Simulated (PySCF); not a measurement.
Compound: C2H10BP.
SMILES with atom numbers: `[BH3-:1][PH+:2]([CH3:3])[CH3:4]` (hydrogens: H5, H6, H7 on B1; H8 on P2; H9, H10, H11 on C3; H12, H13, H14 on C4)

Computed by this run: PySCF 2.14.0, PBE0-D3(BJ)/def2-SVP geometry optimisation, gas phase; density fitting, grid level 1; the optimiser is geomeTRIC in internal coordinates, started from a GFN2-xTB structure with every atom displaced at random (about 0.01 Å).

Step 0: E = -12190.1598 eV
```
atom  x, y, z in Å  |  force x, y, z in eV/Å
B1     -1.5617   -1.1150    0.1254   -0.442   1.179  -0.685
P2     -0.0887   -0.0514   -0.4537    1.131   0.378   0.500
C3     -0.0807    1.6860    0.1273    0.833  -0.669   0.879
C4      1.6042   -0.6594    0.0398   -2.507  -0.392   0.862
H5     -1.4814   -1.0728    1.3021    0.199   0.040   1.050
H6     -2.5517   -0.5142   -0.2812    0.062  -0.034  -0.031
H7     -1.4258   -2.1766   -0.3448    0.176  -1.162  -0.497
H8      0.1716    0.1765   -1.8160   -0.274  -0.172  -0.424
H9      0.8437    2.2140   -0.1498   -0.059  -0.057  -0.142
H10    -0.9354    2.2018   -0.2513   -0.920   0.573  -0.429
H11    -0.1410    1.6787    1.2320   -0.074  -0.015  -0.185
H12     1.5848   -0.7834    1.1327    0.125  -0.052  -0.023
H13     1.7086   -1.6254   -0.4234    0.367  -0.709  -0.300
H14     2.3463    0.0261   -0.2468    1.382   1.092  -0.574
```

**Question.** Estimate the geometry and energy of step 1. (The exact step hangs on the optimiser's Hessian estimate; all steps are aligned on step 0, rigid shifts and turns removed.)

**Answer.** E = -12190.3502 eV, largest force 0.522 eV/Å
```
atom  x, y, z in Å  |  force x, y, z in eV/Å
B1     -1.5507   -1.0662    0.0946   -0.016  -0.280   0.285
P2     -0.0565   -0.0302   -0.4349    0.070  -0.012  -0.156
C3     -0.0791    1.6884    0.1636   -0.213   0.144  -0.185
C4      1.5748   -0.6842    0.0502    0.258   0.339  -0.301
H5     -1.4740   -1.0079    1.3275   -0.029  -0.048  -0.163
H6     -2.5335   -0.4986   -0.3481   -0.058   0.062  -0.048
H7     -1.3761   -2.1991   -0.3551    0.004   0.184   0.061
H8      0.0998    0.1260   -1.8385    0.022   0.049   0.034
H9      0.8139    2.2473   -0.1481    0.021   0.008   0.011
H10    -0.9821    2.1955   -0.2265    0.188  -0.140   0.089
H11    -0.1462    1.6726    1.2592    0.009  -0.006   0.071
H12     1.6076   -0.7909    1.1415   -0.001  -0.014   0.085
H13     1.7157   -1.6762   -0.4069    0.000   0.078   0.045
H14     2.3792    0.0084   -0.2861   -0.256  -0.363   0.173
```

The energy changes by -0.1903 eV. The first-order estimate −F·Δx gives -0.4719 eV and the mean of the old and new forces, exact on a quadratic surface, -0.1968 eV. The step makes an angle of 60° with the force vector and moves no atom by more than 0.091 Å.

The cost below is that of the whole optimisation. The run took 18 s wall on one thread of an Arm Neoverse V1, shared host, and the process peaked at 0.47 GiB of memory.
